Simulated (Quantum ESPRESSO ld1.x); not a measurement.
All-electron atom: Md IX in [Rn] 5f7. All-electron calculation, Dirac Kohn-Sham, relativistic LDA (MacDonald-Vosko exchange, VWN5 correlation), spin-unpolarised, spherical densities, point nucleus; open shells fill j = l - 1/2 first. Program: ld1.x of Quantum ESPRESSO 7.5.

Spin-orbit splittings of the eigenvalues, e(l+1/2) - e(l-1/2), with zeta = 2 splitting/(2l+1) and mean radii in bohr:

shell  occ.  splitting (eV)  zeta (eV)  <r> j=l-1/2  <r> j=l+1/2
2p        6            6061       4041      0.03899      0.05048
3p        6            1433      955.4       0.1193       0.1398
3d       10           274.5      109.8       0.1198       0.1257
4p        6           391.7      261.2       0.2721       0.3111
4d       10           69.45      27.78       0.3041       0.3152
4f       14           19.53      5.579       0.2970       0.3022
5p        6           104.4      69.60       0.5710       0.6500
5d       10           15.88      6.350       0.7017       0.7269
5f        7           2.893     0.8264       0.8944       0.9108
6p        6           22.77      15.18        1.223        1.391

Timing: the calculation behind this took 0.95 s (wall time) on one thread of Intel Xeon at 2.6 GHz. The host was shared with other jobs.
